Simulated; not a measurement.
`BOCO[SiH3]` + `O[SiH](O)Br` → `O[SiH](Br)O[SiH3]` + `BOCO`  (ligand exchange at the Si–O bond)

Program: an electronic-structure code. Geometries: PBE0-D4/def2-TZVP. ΔE: electronic, gas phase. CCSD(T)/CBS adds triple-zeta CCSD(T) − MP2 to the extrapolated MP2 energy (def2 sets, frozen cores). DFT in def2-TZVPP. B3LYP here is the variant with VWN-RPA as its local correlation; programs differ in this. HSE06 is defined as in plane-wave codes. For Br outer-core shells are correlated without core-valence functions, which leaves a few kJ/mol of doubt a bond. Scalar relativity is left out up to krypton. One conformer a species, not always the lowest.

| level | ΔE (kcal/mol) | difference from CCSD(T)/CBS |
| --- | --- | --- |
| PBE0-D4 | -5.0 | 0.3 |
| B3LYP-D4 | -5.2 | 0.1 |
| r2SCANh-D4 | -4.9 | 0.4 |
| HSE06-D4 | -5.0 | 0.3 |
| CAM-B3LYP-D4 | -5.2 | 0.1 |
| ωB97M-V | -4.9 | 0.4 |
| PBE | -4.3 | 1.0 |
| r2SCAN0 | -5.0 | 0.3 |
| BHLYP | -5.4 | -0.1 |
| CAM-B3LYP | -4.9 | 0.4 |
| LC-ωPBE | -4.9 | 0.4 |
| MP2/def2-SVP | -5.5 | -0.2 |
| CCSD(T)/def2-SVP | -5.7 | -0.4 |
| CCSD/def2-TZVPP | -5.4 | -0.1 |
| CCSD(T)/def2-TZVPP | -5.2 | 0.1 |
| HF/def2-QZVPP | -6.3 | -1.0 |
| CCSD(T)/CBS | -5.3 | 0 |

Largest T1 diagnostic among the species: 0.013.

In def2-TZVPP, CCSD(T) changes the Hartree–Fock value by +0.9 kcal/mol (the triples alone add +0.2 kcal/mol) and MP2 changes it by +1.0 kcal/mol. From BLYP to BHLYP (50 % exact exchange), in def2-TZVPP and without D4, ΔE moves by −0.9 kcal/mol. Leaving LDA and LC-ωPBE aside and taking each functional with its dispersion term where it has one, the values, not all of them listed here, spread over 1.9 kcal/mol, from BHLYP-D4 to revPBE-D4.

CCSD(T)/CBS has its own doubt, a few kJ/mol and more with outer-core shells, so smaller differences from it don't rank the levels.

Wall times of runs on species here (7 to 12 atoms): revPBE-D4/def2-TZVPP single point (4 runs), 2.2 to 2.4 s each; PBE0-D4/def2-TZVPP single point (4 runs), 2.3 to 3.6 s each; CAM-B3LYP-D4/def2-TZVPP single point (4 runs), 3.5 to 4.4 s each; CCSD(T)/def2-SVP single point (4 runs), 3.6 to 8.5 s each; MP2/def2-QZVPP single point (4 runs), 18 to 24 s each; PBE0-D4/def2-TZVP vibrational analysis (4 runs), 2 to 3.2 min each. They ran on 2 to 4 threads of various AMD EPYC, Arm Neoverse and Intel Xeon processors (where recorded). Some hosts were shared, and the program was a development build.
